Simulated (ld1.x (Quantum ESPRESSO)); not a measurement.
**Debugging a pseudopotential input (Zn (Z = 30), ld1.x (Quantum ESPRESSO) 7.5)**

Command:

```bash
ld1.x < Zn.in > Zn.out
```

Input:

```
&input
   title='Zn', zed=30., rel=1, dft='PZ', iswitch=3,
   config='[Ar] 3d10 4s2 4p0',
   nld=3, rlderiv=3.00, eminld=-3.0, emaxld=5.0, deld=0.02
 /
 &inputp
   pseudotype=2, tm=.true., lloc=1,
   nlcc=.false.,
   file_pseudopw='Zn.UPF', file_wfcaegen='ae.wfc', file_wfcncgen='nc.wfc', file_beta='beta', file_chi='chi'
 /
3
4S  1  0   2.00   0.00  1.85  1.85  0.0
3D  3  2  10.00   0.00  1.45  1.45  0.0
4P  2  2   0.00   0.00  2.75  2.75  0.0
 &test
   configts(1)='3d10 4s2 4p0'
 /
```

This is an input that runs to its end, with one change: angular momentum of 4P typed wrongly. The unchanged file is no sound one. Note: ghost state, extra bound levels that the all-electron valence spectrum of the same l lacks: s at -272.7 eV. A true bound ghost makes a file unfit for plane-wave use.

**Question.** How does the run end?

**Answer.** The program refuses the input: "read_psconfig: ps-label wrong?".

```
Program LD1 v.7.5

 %%%%%%%%%%%%%%%%%%%%%%%%%%%%%%%%%%%%%%%%%%%%%%%%%%%%%%%%%%%%%%%%%%%%%%%%%%%%%%
     Error in routine read_psconfig (3):
     ps-label wrong?
 %%%%%%%%%%%%%%%%%%%%%%%%%%%%%%%%%%%%%%%%%%%%%%%%%%%%%%%%%%%%%%%%%%%%%%%%%%%%%%

     stopping ...
```
